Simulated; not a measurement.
Input (PBE0/def2-TZVP):

Input:
```yaml
crystal:
  periodic: [false, false, false]
  atoms:
    - {symbol: Os, position_ang: [0.07187706, -0.04944983, 0.07858670]}
    - {symbol: O, position_ang: [0.86079507, 0.45322953, -1.33546470]}
    - {symbol: O, position_ang: [-1.54362716, 0.01654383, 0.58889100]}
basis:
  gaussian:
    orbitals: def2-TZVP
hamiltonian:
  xc: {name: PBE0}
magnetization: {spin_polarized: true, initial_magnetization: 2}
relax: {f_tol: 0.003, max_steps: 100}
```

Output:

```
Functional definition: PBE0
integrals: 0.03 GiB planned
720 factors; their error is unknown
mean field: 0.36 GiB planned
mean field evaluation 1: about -6546.6712 eV, gradient 5.7e1 eV
mean field evaluation 2: about -6407.3342 eV, gradient 1.9e2 eV
mean field evaluation 4: about -6557.5040 eV, gradient 6.4e0 eV
mean field evaluation 8: about -6557.6742 eV, gradient 1.1e-1 eV
mean field evaluation 16: about -6557.7028 eV, gradient 3.1e-3 eV
mean field evaluation 32: about -6557.6971 eV, gradient 1.0e0 eV
mean field -6557.70279983 eV, -240.9911329232 hartree, gradient 1.5e-5 eV, S^2 2.005796; 3 other end points of the search recorded, 0 dependent functions left out
the calculation of the forces begins
reference -6557.70282877 eV, -240.9911339868 hartree; 17, 15 occupied and 85, 87 virtual orbitals, 720 factors
relax step   1: F+E_penalty+E_count = -6557.70279983 eV  Δ(F+E_penalty+E_count) = +0.000e0 eV  max|allowed force component| = 7.798e-1 eV/Å  Δτ_max = 0.0000 Å  (84 SCF iters, accepted)
these checks for a lower state are left out or cut short: starts, cluster_reference, orbital_swaps, neighbouring_geometries, increment
integrals: 0.03 GiB planned
720 factors; their error is unknown
mean field: 0.36 GiB planned
mean field -6557.71348445 eV, -240.9915255758 hartree, gradient 1.5e-5 eV, S^2 2.005594; 0 other end points of the search recorded, 0 dependent functions left out
the calculation of the forces begins
reference -6557.71351349 eV, -240.9915266428 hartree; 17, 15 occupied and 85, 87 virtual orbitals, 720 factors
relax step   2: F+E_penalty+E_count = -6557.71348445 eV  Δ(F+E_penalty+E_count) = -1.068e-2 eV  max|allowed force component| = 1.545e-2 eV/Å  Δτ_max = 0.0092 Å  (61 SCF iters, accepted)
these checks for a lower state are left out or cut short: starts, cluster_reference, orbital_swaps, neighbouring_geometries, increment
integrals: 0.03 GiB planned
720 factors; their error is unknown
mean field: 0.36 GiB planned
mean field -6557.71349043 eV, -240.9915257955 hartree, gradient 6.6e-6 eV, S^2 2.005595; 0 other end points of the search recorded, 0 dependent functions left out
the calculation of the forces begins
reference -6557.71351946 eV, -240.9915268624 hartree; 17, 15 occupied and 85, 87 virtual orbitals, 720 factors
relax step   3: F+E_penalty+E_count = -6557.71349043 eV  Δ(F+E_penalty+E_count) = -5.977e-6 eV  max|allowed force component| = 1.807e-3 eV/Å  Δτ_max = 0.0004 Å  (63 SCF iters, accepted)
integrals: 0.03 GiB planned
720 factors; their error is unknown
mean field: 0.36 GiB planned
mean field evaluation 64: about -6557.6860 eV, gradient 1.0e-1 eV
mean field evaluation 96: about -6557.5292 eV, gradient 2.8e0 eV
mean field -6557.71349043 eV, -240.9915257955 hartree, gradient 6.6e-6 eV, S^2 2.005595; 4 other end points of the search recorded, 0 dependent functions left out
the calculation of the forces begins
reference -6557.71351946 eV, -240.9915268624 hartree; 17, 15 occupied and 85, 87 virtual orbitals, 720 factors
Total energy: -6557.71351946 eV, -240.9915268624 hartree
Atom 0 at     0.066480    -0.045737     0.072686 Å, force     0.001035    -0.000712     0.001132 eV/Å
Atom 1 at     0.857366     0.450260    -1.327611 Å, force    -0.001807     0.000122     0.000466 eV/Å
Atom 2 at    -1.534802     0.015800     0.586937 Å, force     0.000772     0.000590    -0.001598 eV/Å
Dipole moment:     0.260245    -0.179043     0.284539 e Å
```

The spin state was set by rule; other spins were not relaxed.
